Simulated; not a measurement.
Reactions of `S[SiH]1C=C1`.

Isolated molecules relaxed with PBE0-D4/def2-TZVP; ΔE leaves out vibrations. CCSD(T)/CBS is the MP2 limit (def2-TZVPP, def2-QZVPP) plus CCSD(T) − MP2 in def2-TZVPP, frozen cores. Functionals use def2-TZVPP. For Ge outer-core shells are correlated without core-valence functions, which leaves a few kJ/mol of doubt a bond. Scalar relativity is left out up to krypton. Each species was taken in one conformer, which may not be the lowest.

```
                                                                            reaction  CCSD(T)/CBS(def2) (eV)
               `S[SiH]1C=C1` + `O[SiH2]OC[SiH3]` → `O[SiH2]O[SiH]1C=C1` + `[SiH3]CS`                   -1.19
                               `S[SiH]1C=C1` + `BC(=C)C` → `C[SiH]1C=C1` + `BC(=C)S`                    0.64
                                       `S[SiH]1C=C1` + `CCF` → `F[SiH]1C=C1` + `CCS`                   -1.10
`S[SiH]1C=C1` + `[CH3][GeH]([SiH3])[Cl]` → `Cl[SiH]1C=C1` + `[CH3][GeH]([SiH3])[SH]`                       ?
```

Task: Fill in the missing values. (Best estimate.)

Result: the program gave: `S[SiH]1C=C1` + `[CH3][GeH]([SiH3])[Cl]` → `Cl[SiH]1C=C1` + `[CH3][GeH]([SiH3])[SH]`: -0.09 eV.

Largest T1 diagnostic: 0.012, for `BC(=C)S`.

Wall-clock times of runs on species here (7 to 13 atoms): PBE0-D4/def2-TZVPP single point (13 runs), 1.4 to 4.7 s each; PBE0-D4/def2-TZVP vibrational analysis (10 runs), 30 s to 3.1 min each. They ran on 2 to 4 threads of various AMD EPYC, Arm Neoverse and Intel Xeon processors (where recorded). Some hosts were shared, so the times are rough. The program was a development build.
